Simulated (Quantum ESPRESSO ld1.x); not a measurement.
Results of a calculation; reference values are marked as such.
Ionisation of the americium ion Am93+, [He], to Am94+, 1s1, under several functionals. Non-relativistic Kohn-Sham, spin-polarised, spherical densities, point nucleus; open shells are filled with parallel spins first; ld1.x of Quantum ESPRESSO 7.5.

| functional | E(Am93+) (hartree) | Exc (hartree) | IE (eV) | -e(HOMO) (eV) | <r> HOMO (bohr) | IE error (eV) |
|---|---|---|---|---|---|---|
| exchange-only LDA | -8957.3261 | -50.7110 | 121065 | 120492 | 0.01586 | -18704.7 |
| LDA (Slater exchange, Perdew-Zunger correlation) | -8957.6642 | -51.0493 | 121072 | 120497 | 0.01586 | -18697.8 |
| LDA (Slater exchange, VWN5 correlation) | -8957.6626 | -51.0477 | 121072 | 120497 | 0.01586 | -18697.8 |
| LDA (Slater exchange, Perdew-Zunger correlation) + SIC | -8965.9063 | -59.3235 | 121183 | 121183 | 0.01585 | -18586.1 |
| LDA (Slater exchange, Perdew-Wang correlation) + SIC | -8965.9060 | -59.3237 | 121183 | 121183 | 0.01585 | -18586.1 |
| exchange-only KLI | -8965.7360 | -59.1530 | 121179 | 121180 | 0.01585 | -18590.8 |

NIST Atomic Spectra Database: 139770 eV (theoretical). Closest: LDA (Slater exchange, Perdew-Zunger correlation) + SIC. The Delta-SCF values span 118.60 eV, the total energies 8.58 hartree. The highest occupied level is 1s. Relativity is left out here, which matters for elements this heavy.

Time and hardware: 12 timed runs behind this took 0.52 to 0.95 s of wall time each (median 0.58 s), on one thread (processor not recorded).
